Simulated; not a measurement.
Consider the redistribution: `[OH][AlH][BH][SeH]` + `C=N[SiH2]C` → `C[SiH2][AlH][OH]` + `C=NB[SeH]`.

Isolated molecules relaxed with PBE0-D4/def2-TZVP; ΔE leaves out vibrations. CBS: MP2 limit from def2 TZ/QZ plus the TZ coupled-cluster correction, frozen cores. Functionals use def2-TZVPP. For Se outer-core shells are correlated without core-valence functions, which leaves a few kJ/mol of doubt a bond. Scalar relativity is left out up to krypton. One conformer a species, not always the lowest.

`[OH][AlH][BH][SeH]`:

```xyz
8

O    -0.128   -1.504   -0.790
Al   -0.151    0.185   -1.037
B     0.124    1.240    0.772
Se    0.347    0.214    2.353
H    -0.237   -2.138   -1.497
H    -0.364    0.711   -2.523
H     0.163    2.417    0.978
H     0.246   -1.125    1.744
```

`C=N[SiH2]C`:

Cartesian coordinates in Å:
```
C -1.446 -1.668 -0.028
N -0.251 -1.279 -0.013
Si 0.270 0.249 0.657
C 1.146 1.217 -0.670
H -1.709 -2.637 -0.470
H -2.291 -1.091 0.383
H -0.895 1.023 1.193
H 1.192 -0.063 1.779
H 1.985 0.643 -1.069
H 1.532 2.157 -0.269
H 0.467 1.450 -1.493
```

`C[SiH2][AlH][OH]`:

```xyz
11

C    -0.264    1.748   -0.429
Si   -0.477    0.426    0.892
Al    0.336   -1.781    0.209
O     1.070   -1.839   -1.325
H    -0.814    1.480   -1.333
H     0.788    1.853   -0.700
H    -0.629    2.715   -0.077
H     0.235    0.844    2.139
H    -1.920    0.325    1.274
H     0.244   -3.129    1.052
H     1.430   -2.641   -1.701
```

`C=NB[SeH]`:

Cartesian coordinates in Å:
```
C 0.042 0.124 -1.799
N 0.081 -0.100 -0.580
B 0.115 -0.339 0.753
Se -0.573 1.012 1.997
H 0.872 0.614 -2.319
H -0.823 -0.162 -2.407
H 0.561 -1.364 1.166
H -0.276 0.215 3.190
```

Question: Is it downhill or uphill in electronic energy at CCSD(T)/CBS, and by how much? (An estimate is asked.)

Answer: The calculation gave: Downhill: ΔE = -0.53 eV.

Question: What do these levels give: LDA (SPW92), BLYP, r2SCAN0, LC-ωPBE, HF/def2-QZVPP, MP2/CBS(def2)? (An estimate is asked.)

Answer: Computed: LDA (SPW92) -0.90, BLYP -0.78, r2SCAN0 -0.68, LC-ωPBE -0.70, HF/def2-QZVPP -0.51, MP2/CBS(def2) -0.52 eV.

Largest T1 diagnostic among the species: 0.014.

At CCSD(T), def2-SVP lies −0.21 eV from the extrapolated value and def2-TZVPP −0.01 eV. From r2SCAN to r2SCAN0 (25 % exact exchange), in def2-TZVPP and without D4, ΔE moves by +0.03 eV.

Wall times of runs on species here (8 to 11 atoms): LC-wPBE/def2-TZVPP single point (4 runs), 2.5 to 4.4 s each; PBE0-D4/def2-TZVPP single point (4 runs), 2.5 to 5.5 s each; CCSD(T)/def2-SVP single point (4 runs), 3.2 to 7 s each; PBE0-D4/def2-TZVP relaxation (4 runs), 20 to 45 s each; CCSD(T)/def2-TZVPP single point (4 runs), 75 s to 3.8 min each; PBE0-D4/def2-TZVP vibrational analysis (4 runs), 1.9 to 2.5 min each. They ran on 2 to 4 threads of various AMD EPYC, Arm Neoverse and Intel Xeon processors (where recorded). Some hosts were shared with other jobs. The program was a development build.
